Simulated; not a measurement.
Computed with an electronic-structure code.

A structure relaxed at PBE0-D4/def2-TZVP, charge 0, multiplicity 1:

```xyz
12

C    -0.0457    1.8820   -0.7622
C     0.8077    1.2264    0.0206
Si    0.7900   -0.6107    0.2356
C    -0.7053   -1.4305    0.9067
N    -0.3869   -1.5845   -0.5470
H    -0.8075    1.3640   -1.3384
H    -0.0239    2.9631   -0.8647
H     1.5582    1.8032    0.5598
H     2.1482   -1.1836    0.3631
H    -0.6991   -2.3631    1.4661
H    -1.5441   -0.7834    1.1631
H    -1.0916   -1.2829   -1.2026
```

Q: Give its formula and SMILES.

A: C3H7NSi, `C=C[SiH]1CN1`.

Q: Summarise the bond lengths by kind.

A: 1 × C–C 1.331 Å; 5 × C–H 1.086 to 1.090 Å; 2 × C–Si 1.833 to 1.850 Å; 1 × N–Si 1.716 Å; 1 × H–Si 1.480 Å; 1 × C–N 1.496 Å; 1 × H–N 1.009 Å.

Wall-clock time of a run on this molecule (12 atoms): PBE0-D4/def2-TZVP relaxation, 60 s. It ran on 4 threads of Intel Xeon Platinum 8488C. The host was shared, and the program was a development build.
